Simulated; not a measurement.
`CC[SiH](C)F` + CH₃NH₂ → `CN[SiH](C)F` + ethane at 600 K and 1 bar (ligand exchange at the Si–C bond).

Program: an electronic-structure code. Geometries: PBE0-D4/def2-TZVP. ΔE: electronic, gas phase. CCSD(T)/CBS adds triple-zeta CCSD(T) − MP2 to the extrapolated MP2 energy (def2 sets, frozen cores). This one scheme is used for every species. Each species was taken in one conformer, which may not be the lowest.

```
      species  CCSD(T)/CBS energy (Eh)  H − E (kJ/mol)  S (J/(mol·K))
`CC[SiH](C)F`               -508.54021           369.9          465.1
       CH₃NH₂                -95.75281           199.3          283.8
`CN[SiH](C)F`               -524.60225           340.2          460.6
         `CC`                -79.71954           228.8          274.9
```

H − E and S are ideal-gas, rigid-rotor, harmonic terms from PBE0-D4/def2-TZVP, for one conformer and one mirror image of each species. 1 Eh = 2625.50 kJ/mol, R = 8.31446 J/(mol·K).

Question: By hand: ΔE, ΔH, ΔS and ΔG.

Answer: ΔE = (-524.60225) + (-79.71954) − (-508.54021) − (-95.75281) = -0.02877 Eh = -75.5 kJ/mol. Δ(H − E) = 340.2 + 228.8 − 369.9 − 199.3 = -0.2, so ΔH = -75.7 kJ/mol. ΔS = 460.6 + 274.9 − 465.1 − 283.8 = -13.4 J/(mol·K). ΔG = -75.7 − 600 × (-13.4)/1000 = -67.7 kJ/mol.

Question: By hand: the equilibrium constant, and the temperature at which ΔG would vanish if ΔH and ΔS stayed fixed.

Answer: log₁₀ K = −ΔG/(RT ln 10) = 5.9. ΔG = 0 at ΔH/ΔS = 5649 K, far beyond where these terms or the molecules hold.

The number of gas molecules stays the same, so ΔS is small and ΔH decides. A doubt of 5 kJ/mol in ΔE shifts log₁₀ K by 0.4 here. Other conformers and mirror images would add mixing entropy, several J/(mol·K) or more a flexible species. These are equilibria of isolated gas molecules and say nothing of rates. Largest T1 diagnostic: 0.010 (customary marks: 0.02 for closed shells, 0.045 for open ones).

Wall times of runs on species here (7 to 14 atoms): PBE0-D4/def2-TZVP relaxation (4 runs), 2.7 to 33 s each; PBE0-D4/def2-TZVP vibrational analysis (4 runs), 20 s to 3.5 min each. They ran on 2 to 4 threads of AMD EPYC 9R45 or Arm Neoverse V1 (where recorded). Some hosts were shared with other jobs. The program was a development build.
